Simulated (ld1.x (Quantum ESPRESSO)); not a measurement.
# How hard is this bromine (Br) TM potential?

```
Element                 : Br (Z = 35)
Generator               : ld1.x (Quantum ESPRESSO) 7.5
Type                    : norm-conserving Troullier–Martins (Kleinman–Bylander form)
Functional              : PBE
Relativity              : fully relativistic
Frozen core             : [Ar] 3d10
Valence charge          : 7
Reference configuration : 4s1 4p6
Partial waves           : 4s (bound): rc 1.35 bohr; 4p (bound): rc 1.25 bohr
Local potential         : all-electron potential smoothed inside 1.05 bohr (lloc = -2)
Core correction         : a·sin(br)/r model core, default radius (core density twice the valence density)
```

Open shells are filled in proportion to 2j + 1 (rel_dist='average').

The pseudo-atom Hamiltonian at the reference potential is diagonalised in spherical Bessel functions j_l(qr) that vanish at 20 bohr, with q² up to the cutoff. All-electron valence levels (Ry): 4s -1.5375, 4p1/2 -0.6473, 4p3/2 -0.6093.

Q: How do the lowest levels (Ry) of each channel move with the cutoff, and are there ghosts?

A:

```tsv
cutoff (Ry)	s #1	s #2	p1/2 #1	p1/2 #2	p3/2 #1	p3/2 #2	d #1	d #2	f #1	Σ f·Δε (mRy)
8	-1.4080	-0.0328	-0.6111	0.0312	-0.5644	0.0324	0.0697	0.1420	0.1182	381.7
21	-1.5273	-0.0364	-0.6213	0.0310	-0.5746	0.0321	0.0632	0.1101	0.1182	201.1
40	-1.5328	-0.0373	-0.6261	0.0308	-0.5813	0.0319	0.0540	0.0946	0.1182	159.0
70	-1.5371	-0.0382	-0.6455	0.0303	-0.6074	0.0312	0.0526	0.0933	0.1182	11.9
110	-1.5375	-0.0383	-0.6467	0.0302	-0.6088	0.0311	0.0526	0.0933	0.1182	3.2
200	-1.5375	-0.0383	-0.6472	0.0302	-0.6093	0.0311	0.0526	0.0933	0.1182	0.4
400	-1.5375	-0.0383	-0.6472	0.0302	-0.6094	0.0311	0.0526	0.0933	0.1182	0.0
```

Result: no extra level below or beside the all-electron valence levels (s, p1/2, p3/2, d, f tested); 10 mRy is reached at 80 Ry and 1 mRy at 160 Ry.

Run time: the run behind this took 2.5 s (wall time) on one thread (processor not recorded).
